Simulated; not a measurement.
Question: All-electron atom: the fermium ion Fm2+ in [Rn] 5f12. Method: Dirac Kohn-Sham, PBE, spin-unpolarised, spherical densities, point nucleus; open shells are shared between the two j in proportion to 2j + 1; speed of light set to 274.072 atomic units (2 times the physical value, a model run); computed with a radial shooting solver on a logarithmic mesh with Libxc functionals. Some entries of the table are withheld. Estimate them.

orbital,occ.,eigenvalue (hartree),<r> (bohr),r(max) (bohr)
1s1/2,2,-4551.858,0.01443,(1)
2s1/2,2,-818.4732,0.05996,0.05155
2p1/2,2,-793.5909,0.05004,(2)
2p3/2,4,-754.6702,0.05255,(3)
3s1/2,2,-212.2311,0.1500,0.1401
3p1/2,2,-200.0522,0.1416,0.1306
3p3/2,4,-191.0436,0.1459,0.1348
3d3/2,4,-169.1517,0.1258,(4)
3d5/2,6,-166.7952,0.1272,(5)
4s1/2,2,-56.19526,0.3169,0.3038
4p1/2,2,(6),0.3148,0.2996
4p3/2,4,(7),0.3230,0.3075
4d3/2,4,-37.61322,0.3163,0.2939
4d5/2,6,-37.02673,0.3190,0.2964
4f5/2,6,-22.69560,0.3006,0.2473
4f7/2,8,-22.51807,0.3019,0.2484
5s1/2,2,-12.68743,0.6407,0.6123
5p1/2,2,-10.33167,0.6625,0.6264
5p3/2,4,-9.71087,0.6802,0.6423
5d3/2,4,-5.69563,0.7422,0.6782
5d5/2,6,-5.56891,0.7489,0.6838
6s1/2,2,-2.04829,1.460,1.316
6p1/2,2,-1.40358,1.646,1.442
6p3/2,4,-1.31627,1.705,1.490
5f5/2,5.14286,-0.92830,1.035,0.7976
5f7/2,6.85714,-0.90765,1.043,0.8017
6d3/2,0,-0.50233,2.564,2.047
6d5/2,0,-0.49475,2.597,2.075
7s1/2,0,-0.48808,3.647,3.313

Answer: 
(1) 1s1/2 r(max) (bohr): 0.009350
(2) 2p1/2 r(max) (bohr): 0.03915
(3) 2p3/2 r(max) (bohr): 0.04130
(4) 3d3/2 r(max) (bohr): 0.1043
(5) 3d5/2 r(max) (bohr): 0.1055
(6) 4p1/2 eigenvalue (hartree): -50.43404
(7) 4p3/2 eigenvalue (hartree): -48.00727

Time and hardware: the run behind this took 0.17 s of wall time on one thread (processor not recorded).
